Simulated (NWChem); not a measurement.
C2H9BO; SMILES of its parts B.COC

```xyz
13

B      0.0701     1.5928     0.0000
H     -0.4425     2.0080    -1.0345
H     -0.4425     2.0080     1.0345
H      1.3045     1.5997     0.0000
C      0.0709    -0.6966     1.1996
O     -0.3239    -0.0107     0.0000
C      0.0709    -0.6966    -1.1996
H      1.1787    -0.7238     1.2795
H     -0.3483    -0.1204     2.0417
H     -0.3454    -1.7233     1.1811
H     -0.3454    -1.7233    -1.1811
H      1.1787    -0.7238    -1.2795
H     -0.3483    -0.1204    -2.0417
```
Atoms are numbered in this order, from 1.

All runs: NWChem. Structure relaxed at the PBE-D3(BJ)/def2-SVP level. Level MN15/def2-SVP: energy and gradient on several grids; changes count from the extra-fine grid, which is no exact limit either.

```tsv
grid	size of the energy change (μHa)	largest change of a gradient component (μHa/bohr)	time, medium = 1 (rough)
xcoarse	10000	2000	about 1
coarse	30	100	about 1
medium	< 10	40	about 1
fine	< 10	< 30	2
xfine	< 10	< 30	5
```
